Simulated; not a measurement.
A set of 12 reactions (redistribution), with CCSD(T)/CBS values in kJ/mol:

```json
{"reaction": "`C[Si](Cl)(Cl)[GeH3]` + `BN(C)C` → `B[N](C)[GeH3]` + `C[Si](C)(Cl)Cl`", "ΔE": "-60.4"}
{"reaction": "`B[SiH](C)OC` + `[CH3][In]([OH])[Cl]` → `B[SiH](C)Cl` + `C[O][In]([CH3])[OH]`", "ΔE": "80.5"}
{"reaction": "`F[SiH](Cl)[SiH2]Cl` + `CO[SiH2]C[SiH3]` → `CO[SiH2][SiH2]Cl` + `F[SiH](Cl)C[SiH3]`", "ΔE": "-11.6"}
{"reaction": "`C[Si](C)(C)[CH2][Ga]([F])[F]` + `C[O][GeH3]` → `[F][GaH][F]` + `C[O][GeH2][CH2][Si](C)(C)C`", "ΔE": "14.5"}
{"reaction": "`NCS[SiH2]O` + `[AlH2][BH]O[SiH3]` → `O[SiH2]BO[SiH3]` + `NC[S][AlH2]`", "ΔE": "-47.4"}
{"reaction": "`[CH3][GeH]([CH3])[PH2]` + `BSCO` → `OCSP` + `[BH2][GeH]([CH3])[CH3]`", "ΔE": "140.3"}
{"reaction": "`C=C[SiH](C)F` + `BN([SiH3])[SiH2]Cl` → `C[SiH](F)[SiH2]Cl` + `BN([SiH3])C=C`", "ΔE": "116.2"}
{"reaction": "`CC[SiH](N)F` + `[CH3][Mo](=[NH])(=[NH])[Cl]` → `CC[SiH](C)F` + `[NH]=[Mo](=[NH])([NH2])[Cl]`", "ΔE": "-4.5"}
{"reaction": "`O[SiH](O)[SiH](O)F` + `C=C[SiH](F)F` → `C=C[SiH](O)F` + `O[SiH](O)[SiH](F)F`", "ΔE": "8.7"}
{"reaction": "`B[SiH](C)OC` + `C=[CH][In]([F])[F]` → `B[SiH](F)OC` + `C=[CH][In]([CH3])[F]`", "ΔE": "-83.2"}
{"reaction": "`C[Si](Cl)(Cl)[GeH3]` + `ClC1=CB1` → `Cl[Si](Cl)(Cl)[GeH3]` + `CC1=CB1`", "ΔE": "-115.7"}
{"reaction": "`C[SiH2][SiH](C)F` + `[CH3][SnH]([NH2])[OH]` → `C[SiH](F)[SiH3]` + `C[O][SnH]([CH3])[NH2]`", "ΔE": "98.5"}
```

Computed with an electronic-structure code on PBE0-D4/def2-TZVP structures; ΔE is electronic, products minus reactants. CBS: MP2 limit from def2 TZ/QZ plus the TZ coupled-cluster correction, frozen cores. Functionals use def2-TZVPP. B3LYP here is the variant with VWN-RPA as its local correlation; programs differ in this. def2 core potentials past Kr. For Ga, Ge, In, Mo, Sn outer-core shells are correlated without core-valence functions, which leaves a few kJ/mol of doubt a bond. Scalar relativity is left out up to krypton. Each species was taken in one conformer, which may not be the lowest.

(1) Give the mean, mean absolute and largest difference (level minus CCSD(T)/CBS, kJ/mol) for: PBE-D4, r2SCAN-D4, B3LYP-D4, ωB97X-V, B2PLYP, PBE, r2SCAN, B3LYP, HF/def2-TZVPP, MP2/def2-TZVPP, SCS-MP2/def2-TZVPP, CCSD(T)/def2-TZVPP, SCS-MP2/def2-QZVPP, HF/CBS(def2). (An estimate is asked.)

The largest T1 diagnostic in the set is 0.021, for `[CH3][Mo](=[NH])(=[NH])[Cl]` (customary mark 0.02).

CCSD(T)/CBS is a level of theory with its own doubt, and the functionals carry their triple-zeta basis error, so these figures describe this set and don't rank the functionals.

Answers

(1) Computed: 
```csv
level,mean,mean absolute,largest
PBE-D4,0.3,9.6,-32.2
r2SCAN-D4,0.7,4.5,-13.1
B3LYP-D4,-0.1,4.3,-11.2
ωB97X-V,-0.6,3.4,-8.4
B2PLYP,0.2,2.1,5.0
PBE,0.5,9.9,-33.0
r2SCAN,0.8,4.5,-13.3
B3LYP,0.3,4.7,-12.5
HF/def2-TZVPP,-0.1,8.0,26.6
MP2/def2-TZVPP,0.0,3.9,9.9
SCS-MP2/def2-TZVPP,-0.3,3.2,-8.1
CCSD(T)/def2-TZVPP,-0.1,2.4,5.7
SCS-MP2/def2-QZVPP,-0.2,2.4,8.6
HF/CBS(def2),-0.1,8.4,26.9
```

Wall times of runs on species here (4 to 24 atoms): PBE-D4/def2-TZVPP single point (46 runs), 0.65 to 6.5 s each on 2 to 6 threads, plus one NVIDIA H100 GPU for 5 of the runs; r2SCAN-D4/def2-TZVPP single point (46 runs), 1.4 to 10 s each on 2 to 6 threads, plus one NVIDIA H100 GPU for 5 of the runs; wB97X-V/def2-TZVPP single point (46 runs), 1.8 to 17 s each on 2 to 6 threads, plus one NVIDIA H100 GPU for 5 of the runs; MP2/def2-QZVPP single point (45 runs), 3.5 to 55 s each on 2 to 6 threads, plus one NVIDIA H100 GPU for 7 of the runs; CCSD(T)/def2-QZVPP single point, 33 s on 4 threads; PBE0-D4/def2-TZVP vibrational analysis (36 runs), 9 s to 5 min each on 2 to 4 threads, plus one NVIDIA H100 GPU for 2 of the runs. They ran on various AMD EPYC, Arm Neoverse and Intel Xeon processors (where recorded). Some hosts and some GPUs were shared, so the times are rough. The program was a development build.
